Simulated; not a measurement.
Reactions of `C=C(F)[SiH2][SeH]`.

Calculated with an electronic-structure code (gas phase, PBE0-D4/def2-TZVP geometries, no zero-point term in ΔE). CBS: MP2 limit from def2 TZ/QZ plus the TZ coupled-cluster correction, frozen cores. This one scheme is used for every species. For Se outer-core shells are correlated without core-valence functions, which leaves a few kJ/mol of doubt a bond. Scalar relativity is left out up to krypton. One conformer a species, not always the lowest. Close contacts that the SMILES don't draw, and that count in the energies: Al···F 2.08 Å in `C=C(F)[SiH2][O][AlH2]`.

Order these by ΔE at CCSD(T)/CBS, lowest first. (Estimate.)
A. `C=C(F)[SiH2][SeH]` + `OPS` → `OP[SiH2][SeH]` + `C=C(F)S`
B. `C=C(F)[SiH2][SeH]` + `CC(O)[O][AlH2]` → `C=C(F)[SiH2][O][AlH2]` + `CC(O)[SeH]`
C. `C=C(F)[SiH2][SeH]` + `FCOCF` → `FCO[SiH2][SeH]` + `C=C(F)CF`
D. `C=C(F)[SiH2][SeH]` + `C=C(O)[SiH2]O` → `O[SiH2][SiH2][SeH]` + `C=C(O)C(=C)F`
E. `C=C(F)[SiH2][SeH]` + `CC(N)O` → `N[SiH2][SeH]` + `C=C(F)C(C)O`
F. `C=C(F)[SiH2][SeH]` + `C=N` → `C=NC(=C)F` + `[SiH3][SeH]`
G. `C=C(F)[SiH2][SeH]` + `OBN[SiH3]` → `[SiH3]NB[SeH]` + `C=C(F)[SiH2]O`

C (-117.9 kJ/mol), E (-82.6 kJ/mol), B (-69.6 kJ/mol), D (+1.5 kJ/mol), F (+12.2 kJ/mol), G (+29.2 kJ/mol), A (+67.0 kJ/mol).

Largest T1 diagnostic: 0.014, for `OPS`.

Wall times of runs on species here (5 to 13 atoms): PBE0-D4/def2-TZVP relaxation (22 runs), 6.5 s to 2.5 min each; PBE0-D4/def2-TZVP vibrational analysis (13 runs), 11 s to 3.6 min each. They ran on 2 to 4 threads of various AMD EPYC, Arm Neoverse and Intel Xeon processors (where recorded). Some hosts were shared with other jobs. The program was a development build.
